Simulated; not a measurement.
Two members of one family (Series CuX(CO)), computed with an electronic-structure code in the gas phase; def2 core potentials for I, no spin–orbit coupling. The two geometries come from different levels. Binding counts from free atoms in the multiplicity of their measured ground term, without zero-point energy. Names give formal oxidation states. A dash marks a value that wasn't run or was left out as unsound. The structures are stationary points that may keep the symmetry of their start. Remarks come from the PBE and PBE0 runs and from stability tests at other levels; not every state was tested. HOMO above LUMO (over both spins in singlets and doublets, within one spin in higher multiplets; at PBE or PBE0), or a gap under 0.15 eV within one spin, warns that the state may not be the lowest or that an electron is smeared out.

First: Cu(CO)F (singlet, charge 0, B3LYP-D4/def2-TZVP geometry).

```xyz
4

Cu    0.1756   -0.3430   -0.6283
C    -0.2495    0.4883    0.8967
O    -0.5162    1.0139    1.8585
F     0.5901   -1.1593   -2.1269
```

```json
{"level": "PBE-D4/def2-SVP", "HOMO (eV)": "-6.46", "LUMO (eV)": "-3.09", "gap (eV)": "3.37", "vertical IE (eV)": "–", "vertical triplet (eV)": "–", "binding per atom (eV)": "4.72"}
{"level": "PBE-D4/def2-TZVP", "HOMO (eV)": "-6.99", "LUMO (eV)": "-3.40", "gap (eV)": "3.59", "vertical IE (eV)": "10.82", "vertical triplet (eV)": "4.28", "binding per atom (eV)": "4.59"}
{"level": "r2SCAN-D4/def2-TZVP", "HOMO (eV)": "-7.12", "LUMO (eV)": "-3.26", "gap (eV)": "3.86", "vertical IE (eV)": "10.72", "vertical triplet (eV)": "4.00", "binding per atom (eV)": "4.41"}
{"level": "PBE0-D4/def2-SVP", "HOMO (eV)": "-8.00", "LUMO (eV)": "-2.27", "gap (eV)": "5.73", "vertical IE (eV)": "–", "vertical triplet (eV)": "–", "binding per atom (eV)": "4.31"}
{"level": "r2SCAN0-D4/def2-TZVP", "HOMO (eV)": "-8.55", "LUMO (eV)": "-2.40", "gap (eV)": "6.15", "vertical IE (eV)": "–", "vertical triplet (eV)": "–", "binding per atom (eV)": "4.10"}
```

Metal–donor distances: 1 × C 1.79 Å, 1 × F 1.76 Å.

Second: Cu(CO)I (singlet, charge 0, PBE0-D4/def2-SVP geometry).

Cartesian coordinates in Å:
```
Cu 0.061 -0.533 0.266
C -0.133 1.098 -0.538
O -0.253 2.104 -1.036
I 0.325 -2.669 1.308
```

Estimate the same table for the second.


```json
{"level": "PBE-D4/def2-SVP", "HOMO (eV)": "-5.80", "LUMO (eV)": "-3.28", "gap (eV)": "2.52", "vertical IE (eV)": "–", "vertical triplet (eV)": "–", "binding per atom (eV)": "4.32"}
{"level": "PBE-D4/def2-TZVP", "HOMO (eV)": "-6.03", "LUMO (eV)": "-3.46", "gap (eV)": "2.57", "vertical IE (eV)": "9.06", "vertical triplet (eV)": "3.82", "binding per atom (eV)": "4.16"}
{"level": "r2SCAN-D4/def2-TZVP", "HOMO (eV)": "-6.26", "LUMO (eV)": "-3.35", "gap (eV)": "2.91", "vertical IE (eV)": "9.11", "vertical triplet (eV)": "3.80", "binding per atom (eV)": "4.02"}
{"level": "PBE0-D4/def2-SVP", "HOMO (eV)": "-6.72", "LUMO (eV)": "-2.51", "gap (eV)": "4.21", "vertical IE (eV)": "–", "vertical triplet (eV)": "–", "binding per atom (eV)": "4.01"}
{"level": "r2SCAN0-D4/def2-TZVP", "HOMO (eV)": "-7.09", "LUMO (eV)": "-2.55", "gap (eV)": "4.54", "vertical IE (eV)": "–", "vertical triplet (eV)": "–", "binding per atom (eV)": "3.78"}
```

Metal–donor distances: 1 × C 1.83 Å, 1 × I 2.39 Å. Remarks: gap within one spin near zero at PBE or PBE0 (+1 doublet), gap within one spin near zero at PBE or PBE0 (triplet).

Run times: 22 timed runs behind this (inputs of 4 atoms) took 0.5 to 43 s of wall time each (median 2.4 s), on 4 threads of AMD EPYC 7B13 or Intel Xeon Platinum 8259CL. Of these: PBE-D4/def2-SVP single point (2 runs), 0.5 to 0.6 s each; PBE0-D4/def2-SVP single point (2 runs), 0.75 to 1.1 s each; r2SCAN0-D4/def2-TZVP single point (2 runs), 2.2 to 2.6 s each; B3LYP-D4/def2-TZVP relaxation, 6 s; PBE0-D4/def2-SVP relaxation, 9 s; r2SCAN-D4/def2-TZVP single point (6 runs), 1.6 to 43 s each. Launch command: `dft run in.yaml --threads 4 --pin off --events-out ev --progress --plain --max-ram 3916MiB`. This isn't a like-for-like benchmark. The hosts were shared with other jobs. The program was a development build.
